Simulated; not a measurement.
Reactions of CH9NO2Si2, SMILES `C[SiH2]N[SiH](O)O`.

Calculated with an electronic-structure code (gas phase, PBE0-D4/def2-TZVP geometries, no zero-point term in ΔE). CCSD(T)/CBS adds triple-zeta CCSD(T) − MP2 to the extrapolated MP2 energy (def2 sets, frozen cores). This one scheme is used for every species. Double bonds are as drawn, so ΔE can hold a change between cis and trans. Functionals use def2-TZVPP. def2 core potentials past Kr. For Ge, Te outer-core shells are correlated without core-valence functions, which leaves a few kJ/mol of doubt a bond. Scalar relativity is left out up to krypton. Each species was taken in one conformer, which may not be the lowest.

```csv
reaction,CCSD(T)/CBS(def2) (kJ/mol)
`C[SiH2]N[SiH](O)O` + `[SiH3][TeH]` → `C[SiH2][Te][SiH3]` + `N[SiH](O)O`,-12
`C[SiH2]N[SiH](O)O` + `CB[SiH2]C` → `C[SiH2][SiH](O)O` + `CBN[SiH2]C`,-60
`C[SiH2]N[SiH](O)O` + `C[SiH](O)O[SiH3]` → `C[SiH](O)O[SiH](O)O` + `C[SiH2]N[SiH3]`,?
`C[SiH2]N[SiH](O)O` + `Cl[SiH2][GeH3]` → `C[SiH2][GeH3]` + `O[SiH](O)N[SiH2]Cl`,-17
`C[SiH2]N[SiH](O)O` + `C/C(F)=C\F` → `C[SiH2]/C(F)=C\F` + `CN[SiH](O)O`,124
`C[SiH2]N[SiH](O)O` + `N[SiH](O)Cl` → `O[SiH](O)N[SiH](O)Cl` + `C[SiH2]N`,-2
`C[SiH2]N[SiH](O)O` + `Cl[SiH2][S][GeH3]` → `C[SiH2]S[SiH2]Cl` + `O[SiH](O)[NH][GeH3]`,31
`C[SiH2]N[SiH](O)O` + `F[Si@H]1O[C@@H]1Cl` → `C[SiH](F)N[SiH](O)O` + `ClC1O[SiH2]1`,?
`C[SiH2]N[SiH](O)O` + `O[SiH](O)F` → `O[SiH](O)O[SiH](O)F` + `C[SiH2]N`,-55
`C[SiH2]N[SiH](O)O` + `O[BH][GeH3]` → `C[SiH2]BO` + `O[SiH](O)[NH][GeH3]`,?
```

(1) Fill in the missing values. (Estimate.)

Largest T1 diagnostic: 0.014, for `ClC1O[SiH2]1`.

Answers

(1) Computed: `C[SiH2]N[SiH](O)O` + `C[SiH](O)O[SiH3]` → `C[SiH](O)O[SiH](O)O` + `C[SiH2]N[SiH3]`: -11.8 kJ/mol; `C[SiH2]N[SiH](O)O` + `F[Si@H]1O[C@@H]1Cl` → `C[SiH](F)N[SiH](O)O` + `ClC1O[SiH2]1`: -20.3 kJ/mol; `C[SiH2]N[SiH](O)O` + `O[BH][GeH3]` → `C[SiH2]BO` + `O[SiH](O)[NH][GeH3]`: +64.8 kJ/mol.

Wall-clock times of runs on species here (6 to 15 atoms): PBE0-D4/def2-TZVPP single point (29 runs), 1.5 to 14 s each on 2 to 4 threads, plus one NVIDIA H100 GPU for 9 of the runs; PBE0-D4/def2-TZVP vibrational analysis (16 runs), 53 s to 3.6 min each on 2 to 4 threads. They ran on various AMD EPYC, Arm Neoverse and Intel Xeon processors (where recorded). Some hosts and some GPUs were shared, so the times are rough. The program was a development build.
